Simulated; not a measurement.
Values are calculated unless marked as measured or tabulated.
Neutral tungsten, 74 electrons, occupied as [Xe] 4f14 5d4 6s2.

Level of theory: scalar-relativistic Kohn-Sham, OLYP, spin-unpolarised, spherical densities, point nucleus (a radial shooting solver on a logarithmic mesh with Libxc functionals).

Energy parts (eV):
part                       energy
total                  -439417.88
kinetic                 484256.94
electron-nucleus      -1086532.94
Hartree                 171802.83
exchange-correlation     -8944.71

Orbitals (lengths in bohr, moments of r in powers of bohr; r(max) is where P^2 peaks):
orbital  occ.  eigenvalue (eV)       <r^4>      <r^2>   r(max)
1s          2        -69491.76   5.815e-07  0.0004629  0.01145
2s          2        -12000.66  0.00008745   0.007118  0.06567
2p          6        -10495.53  0.00006870   0.005891  0.05389
3s          2        -2764.782    0.003214    0.04620   0.1852
3p          6        -2319.114    0.003459    0.04697   0.1834
3d         10        -1807.406    0.002670    0.03893   0.1493
4s          2        -570.4690     0.07540     0.2280   0.4204
4p          6        -424.2539      0.1005     0.2597   0.4410
4d         10        -239.1499      0.1477     0.3024   0.4519
4f         14         -33.7594      0.5067     0.4610   0.4279
5s          2         -79.2391       2.402      1.276   0.9618
5p          6         -43.2876       4.814      1.763    1.090
5d          4          -4.3296       60.12      5.190    1.482
6s          2          -5.3981       231.8      11.75    2.655

The highest occupied level is 5d at -4.330 eV. For comparison, the ionisation energy in NIST's Atomic Spectra Database is 7.864 eV (measured). In exact Kohn-Sham theory the highest level is minus the ionisation energy, but local and semilocal functionals leave it too shallow, through self-interaction and a potential that decays too fast; potentials with the right tail come closer.

Beside tabulated values, note that spin-unpolarised runs miss the spin-polarisation part of the exchange energy of open shells.

Cost: the calculation behind this took 0.16 s of wall time on one thread of Arm Neoverse V2. The host was shared with other jobs, which can slow a run.
